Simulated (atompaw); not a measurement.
**Pseudopotential generation for Np (Z = 93): PAW (atompaw), PBE, scalar-relativistic.**

- Element: neptunium (Np)
- Generator: atompaw 4.2.0.5
- Type: PAW
- Functional: PBE
- Relativity: scalar-relativistic
- Frozen core: [Xe] 4f14 5d10 6s2
- Valence charge: 13
- Reference configuration: 5f4 6p6 6d1 7s1.5 7p0 (charge +0.5)
- Partial waves: 7s (bound): rc 3.00 bohr; 7s channel at 0.15 Ry: rc 3.00 bohr; 6p (bound): rc 2.55 bohr; 7p (bound, empty): rc 3.00 bohr; 6d (bound): rc 3.00 bohr; 6d channel at 0.35 Ry: rc 3.00 bohr; 5f (bound): rc 3.00 bohr; 5f channel at 3.95 Ry: rc 3.00 bohr
- Local potential: troulliermartins scheme with l = 4 at 1 Ry, radius 2.70 bohr
- Core correction: smooth core density matched at 2.45 bohr
- Augmentation charge: besselshape compensation charge, radius 2.55 bohr; PAW radius 3.00 bohr; waves and projectors: custom polynom gramschmidtortho

All-electron outer shells of the reference configuration (PBE, scalar-relativistic, ld1.x):

```json
{"shell": "5d", "level (eV)": "-107.60", "outermost node (bohr)": "0.42", "outermost maximum (bohr)": "0.78"}
{"shell": "6s", "level (eV)": "-52.91", "outermost node (bohr)": "0.76", "outermost maximum (bohr)": "1.32"}
{"shell": "6p", "level (eV)": "-26.95", "outermost node (bohr)": "0.87", "outermost maximum (bohr)": "1.58"}
{"shell": "5f", "level (eV)": "-7.21", "outermost node (bohr)": "0.43", "outermost maximum (bohr)": "1.02"}
{"shell": "7s", "level (eV)": "-6.79", "outermost node (bohr)": "1.71", "outermost maximum (bohr)": "3.34"}
{"shell": "6d", "level (eV)": "-4.97", "outermost node (bohr)": "1.05", "outermost maximum (bohr)": "2.32"}
{"shell": "7p", "level (eV)": "-3.16", "outermost node (bohr)": "2.16", "outermost maximum (bohr)": "4.62"}
```

Estimate the cutoffs (Ry, on a coarse ladder) from which the occupation-weighted sum of valence levels, in a spherical-Bessel basis at the reference potential, stays within 10 and 1 mRy of its value at 400 Ry.

15 Ry and 25 Ry.

What does a ghost test show?

Ghost state, extra bound levels that the all-electron valence spectrum of the same l lacks: s at -60.9 eV. A true bound ghost makes a file unfit for plane-wave use.

Is the overlap operator S = 1 + Σ q|β⟩⟨β| positive definite (Bessel basis up to 400 Ry)?

Yes: its lowest eigenvalue is 0.33 (s channel).

Which valence shell sets the plane-wave cutoff?

5f: its level needs 18 Ry to come within 1 mRy, against 12 Ry for 6p.

The atompaw run behind this took 13 s on one thread (processor not recorded).
